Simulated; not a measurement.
Isolated molecules relaxed with PBE0-D4/def2-TZVP; ΔE leaves out vibrations. CCSD(T)/CBS is the MP2 limit (def2-TZVPP, def2-QZVPP) plus CCSD(T) − MP2 in def2-TZVPP, frozen cores. This one scheme is used for every species. Double bonds are as drawn, so ΔE can hold a change between cis and trans. Functionals use def2-TZVPP. B3LYP here is the variant with VWN-RPA as its local correlation; programs differ in this. Each species was taken in one conformer, which may not be the lowest.

Reaction (substitution at a C–B bond): `CB/C=C/O` + CH₃OH → `CO/C=C/O` + `BC`

```csv
level,ΔE (kcal/mol),difference from CCSD(T)/CBS
PBE-D4,29.0,0.2
r2SCAN-D4,29.1,0.3
B3LYP-D4,28.1,-0.7
B2PLYP,28.5,-0.3
PBE,28.9,0.1
r2SCAN,29.1,0.3
PBE0,28.9,0.1
MP2/def2-TZVPP,29.7,0.9
CCSD/def2-TZVPP,27.9,-0.9
MP2/def2-QZVPP,30.1,1.3
CCSD(T)/CBS,28.8,0
```

Largest T1 diagnostic among the species: 0.013.

In def2-TZVPP, CCSD(T) changes the Hartree–Fock value by +1.3 kcal/mol (the triples alone add +0.2 kcal/mol) and MP2 changes it by +2.9 kcal/mol.

CCSD(T)/CBS has its own doubt, a few kJ/mol and more with outer-core shells, so smaller differences from it don't rank the levels.

Wall times of runs on species here: CCSD(T)/def2-QZVPP single point (2 runs), 6.5 to 87 s each. They ran on 2 threads (processor not recorded), plus one NVIDIA H100 GPU for one of the runs. Some shared GPUs; development build.
